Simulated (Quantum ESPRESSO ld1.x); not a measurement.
Fm4+, configuration [Rn] 5f10. Method: scalar-relativistic Kohn-Sham, PBE, spin-unpolarised, spherical densities, point nucleus; computed with ld1.x of Quantum ESPRESSO 7.5.

Unscreened Slater integrals over Kohn-Sham orbitals (cm^-1). Empty in this configuration: 6d.

integral    value
F0(5f,5f)  194720
F2(5f,5f)   97466
F4(5f,5f)   63945
F6(5f,5f)   47068
F0(5f,6p)  149910
F2(5f,6p)   64907
G2(5f,6p)   39550
G4(5f,6p)   29799
F0(5f,6s)  173410
G3(5f,6s)   52339
F0(5f,5d)  222610
F2(5f,5d)  108280
F4(5f,5d)   70667
G1(5f,5d)  130940
G3(5f,5d)   81304
G5(5f,5d)   58194
F0(5f,6d)  114800
F2(5f,6d)   37810
F4(5f,6d)   19916
G1(5f,6d)   18359
G3(5f,6d)   14789
G5(5f,6d)   11448
F0(6p,6p)  131180
F2(6p,6p)   72170
F0(6p,6s)  143280
G1(6p,6s)   87947
F0(6p,5d)  159770
F2(6p,5d)   53152
G1(6p,5d)   14941
G3(6p,5d)   14463
F0(6p,6d)  107030
F2(6p,6d)   52903
G1(6p,6d)   58760
G3(6p,6d)   37178
F0(6s,6s)  161560
F0(6s,5d)  189800
G2(6s,5d)   32821
F0(6s,6d)  112180
G2(6s,6d)   28766
F0(5d,5d)  266460
F2(5d,5d)  140910
F4(5d,5d)   96247
F0(5d,6d)  119030
F2(5d,6d)   27376
F4(5d,6d)   11782
G0(5d,6d)  4805.5
G2(5d,6d)  6255.7
G4(5d,6d)  5392.8
F0(6d,6d)   94010
F2(6d,6d)   51134
F4(6d,6d)   34535

Derived for the open shells (J is the average intra-shell exchange parameter used in DFT+U). 5f: F4/F2 = 0.656, F6/F2 = 0.483, J = (286 F2 + 195 F4 + 250 F6)/6435 = 8098 cm^-1.

The calculation behind this took 1.1 s on one thread (processor not recorded).
